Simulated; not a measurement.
Minus the highest occupied eigenvalue as an estimate of the ionisation energy, Tm60+ to Tm68+. The LB94 potential has the -1/r tail that LDA and GGA lack but no energy functional. All-electron calculation, Dirac Kohn-Sham, LB94 model potential, spin-unpolarised, spherical densities, finite nucleus; open shells fill j = l - 1/2 first; Fermi nuclear charge, rms radius 5.2256 fm. Program: a radial shooting solver on a logarithmic mesh with Libxc functionals.

species,configuration,HOMO,-e(HOMO) (eV),<r> (bohr),"IE, NIST (eV)",kind
Tm60+,[He] 2s2 2p5,2p3/2,13628.3,0.0753,13651,theory
Tm61+,[He] 2s2 2p4,2p3/2,13942.0,0.0748,13988,theory
Tm62+,[He] 2s2 2p3,2p3/2,14257.6,0.0743,14300,theory
Tm63+,[He] 2s2 2p2,2p1/2,15660.5,0.0670,15663,theory
Tm64+,[He] 2s2 2p1,2p1/2,16010.5,0.0665,16036,theory
Tm65+,[He] 2s2,2s1/2,16528.3,0.0804,16510,theory
Tm66+,[He] 2s1,2s1/2,16813.8,0.0801,16814.3,theory
Tm67+,[He],1s1/2,68031,0.0199,67965.3,theory
Tm68+,1s1,1s1/2,69170,0.0198,69387.5,theory

Reference values: NIST Atomic Spectra Database (exp. = measured, semi-emp. = semi-empirical, theory = theoretical value adopted there). Spin polarisation and multiplet splitting are left out.

Beside tabulated values, note that spin-unpolarised runs miss the spin-polarisation part of the exchange energy of open shells.

Run times: 9 timed runs behind this took 0.01 to 0.04 s of wall time each (median 0.03 s), on one thread (processor not recorded).
